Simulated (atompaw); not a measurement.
What one change does to a pseudopotential (Po, PAW (atompaw))

Po, PAW, made with atompaw 4.2.0.5 (LDA (PW92), scalar-relativistic). Core [Xe] 4f14, reference 5d10 6s1.5 6p4.5. Waves: 6s (bound): rc 2.20 bohr; 6s channel at 1.55 Ry: rc 2.20 bohr; 6p (bound): rc 2.20 bohr; 6p channel at 0.4 Ry: rc 2.20 bohr; 5d (bound): rc 1.75 bohr; 5d channel at 1.35 Ry: rc 2.20 bohr. Local part: ultrasoft scheme with l = 3 at 0 Ry, radius 2.20 bohr. Core correction: smooth core density matched at 1.90 bohr. Augmentation charge: besselshape compensation charge, radius 1.75 bohr; PAW radius 2.20 bohr; waves and projectors: custom rrkj gramschmidtortho.

All-electron outer shells of the reference configuration (LDA (PW92), scalar-relativistic, ld1.x):

```csv
shell,level (eV),outermost node (bohr),outermost maximum (bohr)
5s,-172.99,0.43,0.76
5p,-107.12,0.47,0.83
5d,-34.13,0.50,0.99
6s,-17.70,0.96,1.77
6p,-6.13,1.10,2.27
```

Change: local potential ultrasoft scheme with l = 3 at 0 Ry, radius 0.98 bohr.

Cutoffs: the cutoffs (Ry, on a coarse ladder) from which the occupation-weighted sum of valence levels, in a spherical-Bessel basis at the reference potential, stays within 10 and 1 mRy of its value at 400 Ry; they do not see the model core or the augmentation charge, which bear on the density cutoff.

What does the change do?

The potential gets neither clearly harder nor softer (50 Ry and 80 Ry → 50 Ry and 80 Ry); the range in which the d phases agree narrows (upper end at the end of the scan → 1.8); neither file shows a bound ghost.

```csv
quantity,base,changed
"cutoff, loose",50 Ry,50 Ry
"cutoff, tight",80 Ry,80 Ry
bound ghosts,none,none
s: phases at 2.20 bohr within 0.05 rad from the reference energy up to (Ry; the scan ends near 5),to the end of the scan,4.3
p: phases at 2.20 bohr within 0.05 rad from the reference energy up to (Ry; the scan ends near 5),4.2,3.7
d: phases at 2.20 bohr within 0.05 rad from the reference energy up to (Ry; the scan ends near 5),to the end of the scan,1.8
lowest overlap eigenvalue by channel,"s 0.38, p 0.49, d 0.61","s 0.31, p 0.44, d 0.60"
```

 The cutoffs see the waves, projectors and local potential, not the compensation charge or the core.

Two timed runs behind this took 13 s of wall time each, on one thread (processor not recorded).
